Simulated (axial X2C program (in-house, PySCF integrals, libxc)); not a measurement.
# Curves of RgF⁺ by EOM-IP-CCSD

Computed with an axial X2C code built on PySCF integrals: two-component X2C with atomic mean-field Coulomb and Gaunt terms, Gaussian nuclei, basis Rg dyall-cv3z, F dyall-av3z with contracted cores.

Energies in eV from the lowest point of the lowest state; states are followed by energy order within each Ω. Reference: RgF, 18 electrons correlated in 90 virtual spinors with an MP2 remainder; levels at this size can be off by some tenths of an eV. Masses 282.000 and 18.998 u.

```json
{"R (Å)": "1.748", "(1)Ω=3/2": "0.0810", "(1)Ω=5/2": "0.7358"}
{"R (Å)": "1.824", "(1)Ω=3/2": "0.0000", "(1)Ω=5/2": "0.4817"}
{"R (Å)": "1.900", "(1)Ω=3/2": "0.1470", "(1)Ω=5/2": "0.5021"}
{"R (Å)": "1.986", "(1)Ω=3/2": "0.4769", "(1)Ω=5/2": "0.7355"}
{"R (Å)": "2.071", "(1)Ω=3/2": "0.8990", "(1)Ω=5/2": "1.1026"}
{"R (Å)": "2.185", "(1)Ω=3/2": "1.5028", "(1)Ω=5/2": "1.6949"}
```

(1) Fit the curves (1)Ω=3/2, (1)Ω=5/2 near their minima.

For RgF at CCSD, and between the minima:

Re = 1.896 Å, ωe = 671.9 cm⁻¹; removing the electron costs 11.248 eV without zero-point terms.

T1 of the reference reaches 0.037 (Lee–Taylor). Curves followed by order can swap character. Number of frozen shells: Rg 6 s, 5 p, 3 d, 2 f; F 1 s. Roots with under 60 % one-particle weight at any point are counted in the labels but not shown, and the list ends where the roots sought for some Ω run out; states that need a further excitation are missing and may lie low or lowest. Curves with a minimum but no constants failed the fit check.

Results:

(1) At EOM-IP-CCSD from RgF (the fit fixes ωe to about one per cent; ωe of higher roots by this method can be off by ten per cent):

| state | Te (cm⁻¹) | Re (Å) | ωe (cm⁻¹) |
| --- | --- | --- | --- |
| (1)Ω=3/2 | 0 | 1.808 | 808.1 |
| (1)Ω=5/2 | 3780 | 1.854 | 780.2 |

Time and hardware: 7 timed runs behind this (inputs of 2 atoms) took 30 s to 4.4 min of wall time each (median 32 s), on one thread of Arm Neoverse N1. The hosts were shared with other jobs.
